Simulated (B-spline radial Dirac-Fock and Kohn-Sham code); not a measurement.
Compton profile of Hs⁸²⁺

System: hassium as Hs⁸²⁺ in the configuration 1s2 2s2 2p6 3s2 3p6 3d8 (predicted ground configuration).

These are calculated numbers from an atomic code on a B-spline grid; the model is the impulse approximation on relativistic Hartree-Fock (Dirac-Fock) wave functions, averaged over the configuration. pz is in atomic units of momentum; subshell profiles are per electron, for a selection of subshells; open shells are spread over both j values by their weights.

| pz | J total | J 1s1/2 | J 2p3/2 | J 3s1/2 | J 3d5/2 |
| --- | --- | --- | --- | --- | --- |
| 0 | 0.5311 | 0.00560 | 0.0125 | 0.0437 | 0.0196 |
| 1.2 | 0.5298 | 0.00560 | 0.0125 | 0.0431 | 0.0196 |
| 1.4 | 0.5293 | 0.00560 | 0.0125 | 0.0429 | 0.0196 |
| 1.6 | 0.5288 | 0.00560 | 0.0125 | 0.0426 | 0.0196 |
| 1.8 | 0.5282 | 0.00560 | 0.0125 | 0.0424 | 0.0196 |
| 2 | 0.5275 | 0.00559 | 0.0125 | 0.0421 | 0.0196 |
| 2.5 | 0.5254 | 0.00559 | 0.0125 | 0.0412 | 0.0196 |
| 3 | 0.5229 | 0.00559 | 0.0125 | 0.0401 | 0.0196 |
| 4 | 0.5165 | 0.00558 | 0.0125 | 0.0376 | 0.0196 |
| 5 | 0.5081 | 0.00558 | 0.0125 | 0.0345 | 0.0196 |
| 7 | 0.4855 | 0.00555 | 0.0125 | 0.0277 | 0.0196 |
| 10 | 0.4385 | 0.00550 | 0.0124 | 0.0175 | 0.0192 |
| 15 | 0.3403 | 0.00539 | 0.0119 | 0.00676 | 0.0171 |
| 20 | 0.2468 | 0.00524 | 0.0110 | 0.00371 | 0.0131 |
| 30 | 0.1273 | 0.00484 | 0.00813 | 0.00323 | 0.00533 |
| 40 | 0.07050 | 0.00435 | 0.00518 | 0.00170 | 0.00173 |
| 60 | 0.02636 | 0.00331 | 0.00170 | 0.000214 | 0.000182 |
| 100 | 0.007142 | 0.00171 | 0.000185 | 0.000101 | 4.64e-06 |

J(0) = 0.5311. The 3p3/2 subshell gives the largest part, 22 %.

Mean momentum ⟨p⟩ by subshell (a.u.): 1s1/2 159, 2s1/2 56.4, 2p1/2 71.9, 2p3/2 50.3, 3s1/2 27.6, 3p1/2 32.6, 3p3/2 26.4, 3d3/2 31.4, 3d5/2 29.8.
